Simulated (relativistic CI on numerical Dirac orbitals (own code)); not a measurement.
Radial Dirac CI calculation of Md VII.

Command:

```sh
python run_levels.py task.json out
```

Input:

```
atom Md  Z=101  charge=6  electrons=95
nucleus A=258  rms_radius_fm=589.2057
hamiltonian dirac-coulomb  breit=on  qed=on  c_scale=1
orbitals kli  potential=per-configuration
slater_scale 1
correlation none
mixing on
grid step=0.0125 r_max=37.1
scf mixing=0.4 start=green max_iterations=76 tolerance=2e-08 node_fill=0.05
configurations
  [Rn] 5f9
  [Xe] 4f14 5d10 5f11 6p6
  [Xe] 4f14 5d10 5f10 6s 6p6
end
```

Output:

```
SCF 1: [Rn] 5f9
 iter      energy (Ha)   residual   last orbital (Ha)
    1    -29054.230458   4.12e+00     -6.97875
    2    -29136.296397   1.26e+00     -4.90220
    3    -29144.844024   2.10e-01     -4.08476
    4    -29145.156509   1.28e-01     -4.10510
    5    -29145.169144   1.17e-01     -4.08846
    6    -29145.178845   1.21e-01     -3.74007
    7    -29145.191059   4.83e-02     -3.87142
    8    -29145.189975   7.52e-02     -3.80404
    9    -29145.190301   3.39e-03     -4.02348
   10    -29145.191405   1.61e-02     -4.06023
   11    -29145.191328   2.02e-03     -4.01888
   12    -29145.191318   6.75e-05     -4.01275
   13    -29145.191319   3.32e-06     -4.01294
   14    -29145.191319   3.97e-07     -4.01295
   15    -29145.191319   1.41e-08     -4.01295
SCF 2: [Xe] 4f14 5d10 5f11 6p6
 iter      energy (Ha)   residual   last orbital (Ha)
    1    -29044.521524   4.36e+00     -6.97875
    2    -29135.691710   1.29e+00     -4.68601
    3    -29143.988027   2.86e-01     -3.77977
    4    -29144.335969   1.48e-01     -3.83350
    5    -29144.328226   1.72e-01     -3.80382
    6    -29144.505426   3.01e-03     -3.85429
    7    -29144.502744   5.96e-03     -3.85870
    8    -29144.504539   9.33e-04     -3.86012
    9    -29144.504755   2.28e-04     -3.86160
   10    -29144.504691   8.29e-06     -3.86144
   11    -29144.504691   2.69e-06     -3.86145
   12    -29144.504691   4.97e-08     -3.86146
   13    -29144.504691   2.46e-08     -3.86146
   14    -29144.504691   1.34e-09     -3.86146
SCF 3: [Xe] 4f14 5d10 5f10 6s 6p6
 iter      energy (Ha)   residual   last orbital (Ha)
    1    -29049.528334   4.22e+00     -6.97875
    2    -29136.029441   1.26e+00     -4.86037
    3    -29144.489733   2.23e-01     -4.04455
    4    -29144.866692   1.36e-01     -4.04952
    5    -29144.904725   3.95e-02     -3.95390
    6    -29144.905701   6.66e-03     -3.93909
    7    -29144.902684   6.51e-03     -3.93214
    8    -29144.904260   6.81e-04     -3.93636
    9    -29144.904153   2.21e-04     -3.93657
   10    -29144.904101   1.02e-05     -3.93645
   11    -29144.904099   2.23e-06     -3.93645
   12    -29144.904099   4.17e-07     -3.93645
   13    -29144.904099   6.76e-08     -3.93645
   14    -29144.904099   1.11e-08     -3.93645
orbital energies (Ha): 5p3/2 -13.8150  5d3/2 -9.7629  5d5/2 -9.1638  6p1/2 -4.3194  6p3/2 -4.0130  5f5/2 -4.0942  5f7/2 -3.9860  6s -4.0697
configuration averages (Ha): Dirac-Coulomb, Breit, QED
  5f9 6s2                     -29145.191319   30.335496   10.289585
  5f11                        -29144.504691   30.324427   10.285161
  5f10 6s                     -29144.904099   30.329820   10.287307
levels: no., configuration, term, J, E (cm-1), weight
   1 5f9 6s2                6H*  15/2             0.0  0.64
   2 5f9 6s2                4F*  9/2          11256.1  0.41
   3 5f9 6s2                6F*  11/2         12027.0  0.37
   4 5f9 6s2                6H*  13/2         14753.5  0.80
   5 5f9 6s2                4D*  3/2          20298.7  0.32
   6 5f9 6s2                6F*  11/2         21127.4  0.39
   7 5f9 6s2                6H*  9/2          23357.1  0.42
   8 5f9 6s2                6F*  7/2          24112.3  0.56
   9 5f9 6s2                2K*  15/2         25256.3  0.25
  10 5f9 6s2                6H*  7/2          25538.3  0.43
  11 5f9 6s2                6H*  5/2          26754.3  0.24
  12 5f9 6s2                6F*  5/2          29491.4  0.44
  13 5f9 6s2                6F*  1/2          29803.3  0.48
  14 5f9 6s2                4K*  17/2         33090.0  0.47
lowest total energy -29104.956342 Ha
end: converged
```

Against the reference input this run has: nuclear radius 589.2057 fm. The reference run ends at -35693.901173 Ha with Breit and QED terms. The iteration limit was 76 against 150. With a changed speed of light or nuclear radius the levels are not those of the real ion, and the QED model is not rescaled. This setting is bad on purpose; its numbers may not be properties of the ion.
